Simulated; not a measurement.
All-electron atom: neutral copernicium in [Rn] 5f14 6d10 7s1 6f1 (a chosen configuration; the ground configuration is not known).

Method: Dirac Kohn-Sham, RPBE, spin-unpolarised, spherical densities, finite nucleus; open shells fill j = l - 1/2 first; Fermi nuclear charge, rms radius 6.07 fm (estimated from 0.836 A^(1/3) + 0.57 fm); computed with a radial shooting solver on a logarithmic mesh with Libxc functionals.

Energy parts (eV):
part                       energy
total                 -1288645.33
kinetic                1838963.50
electron-nucleus      -3567658.01
Hartree                 459215.22
exchange-correlation    -19166.03

Orbitals (lengths in bohr, moments of r in powers of bohr; <r^-3> diverges for s and p1/2; r(90%) holds 90 % of the orbital's charge):
orbital  occ.  eigenvalue (eV)  r(90%)     <r^-3>
1s1/2       2        -191347.7  0.0187          -
2s1/2       2        -38871.61  0.0652          -
2p1/2       2        -37908.53  0.0548          -
2p3/2       4        -27068.48  0.0728      74110
3s1/2       2        -10409.54   0.159          -
3p1/2       2        -9928.450   0.151          -
3p3/2       4        -7309.289   0.184      20140
3d3/2       4        -6545.329   0.163       3650
3d5/2       6        -6097.681   0.171       2428
4s1/2       2        -2970.412   0.329          -
4p1/2       2        -2733.130   0.326          -
4p3/2       4        -1987.629   0.387       5907
4d3/2       4        -1616.373   0.383       1047
4d5/2       6        -1495.924   0.399      670.9
4f5/2       6        -1008.728   0.381      182.5
4f7/2       8        -973.3198   0.388      165.3
5s1/2       2        -769.9669   0.639          -
5p1/2       2        -663.6817   0.654          -
5p3/2       4        -450.8544   0.774       1679
5d3/2       4        -295.4847   0.833      268.6
5d5/2       6        -265.3448   0.870      168.4
5f5/2       6         -82.5466    1.06      33.71
5f7/2       8         -76.2342    1.09      29.94
6s1/2       2        -141.8192    1.31          -
6p1/2       2        -103.6870    1.41          -
6p3/2       4         -59.9673    1.76      318.9
6d3/2       4         -17.4634    2.45      30.88
6d5/2       6         -14.1741    2.67      17.67
6f5/2       1          -0.4461    23.7  0.0004587
6f7/2       0          -0.4461    23.7  0.0004549
7s1/2       1         -15.8630    3.42          -

The highest occupied level is 6f5/2 at -0.446 eV. The electron density at the nucleus is 3.502e+07 e/bohr^3. The density falls to 0.001 e/bohr^3 at r = 4.01 bohr. Summed over all electrons, <r^2> = 386.9 bohr^2, which gives a Langevin (diamagnetic) susceptibility term of -306 x 10^-6 cm^3/mol.

Cost: the run behind this took 0.28 s of wall time on one thread (processor not recorded).
